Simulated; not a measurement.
Task: All-electron atom: Es I in [Xe] 4f14 5d10 5f12 6s1 6p6 7s2 (not the ground configuration). All-electron calculation, scalar-relativistic Kohn-Sham, PBE, spin-polarised, spherical densities, point nucleus; open shells are filled with parallel spins first (spin-orbit coupling, left out, can overturn this in heavy ions). Program: a radial shooting solver on a logarithmic mesh with Libxc functionals. Some entries of the table are withheld. Estimate them.

orbital,occ.,eigenvalue (eV),<1/r> (bohr^-1),r(max) (bohr)
1s up,1,-139376.1,142.0,0.007034
1s down,1,-139376.0,142.0,0.007034
2s up,1,-26818.74,33.45,0.04287
2s down,1,-26818.68,33.45,0.04287
2p up,3,-21600.27,26.56,0.03757
2p down,3,-21600.21,26.56,0.03757
3s up,1,-6924.477,12.21,0.1221
3s down,1,-6924.163,12.22,0.1221
3p up,3,-5502.111,10.31,0.1269
3p down,3,-5501.779,10.31,0.1269
3d up,5,-4417.120,9.474,0.1042
3d down,5,-4416.848,9.474,0.1042
4s up,1,-1835.999,5.348,0.2709
4s down,1,-1835.753,5.347,0.2709
4p up,3,-1373.519,4.593,0.2936
4p down,3,-1373.295,4.593,0.2936
4d up,5,-960.2544,4.144,0.2961
4d down,5,-960.0035,4.144,0.2961
4f up,7,-539.6245,3.805,0.2536
4f down,7,-539.2796,3.805,0.2537
5s up,1,-419.1078,2.465,0.5526
5s down,1,-418.1710,2.467,0.5524
5p up,3,-271.8092,2.092,0.6191
5p down,3,-270.6274,2.095,0.6188
5d up,5,-131.4958,1.753,0.6915
5d down,5,-130.0214,1.757,0.6906
6s up,1,-59.0722,1.041,1.163
6s down,0,-57.2034,1.036,1.164
6p up,3,-25.3220,0.7947,1.419
6p down,3,-23.9800,0.7835,1.428
5f up,7,-5.0827,1.166,0.8514
7s up,1,(1),0.3246,3.202
7s down,1,(2),0.3196,3.251
5f down,5,-3.4280,1.155,0.8487

Result: 
(1) 7s up eigenvalue (eV): -4.1047
(2) 7s down eigenvalue (eV): -3.9873

Run time: the run behind this needed 0.39 s of wall time on one thread (processor not recorded).
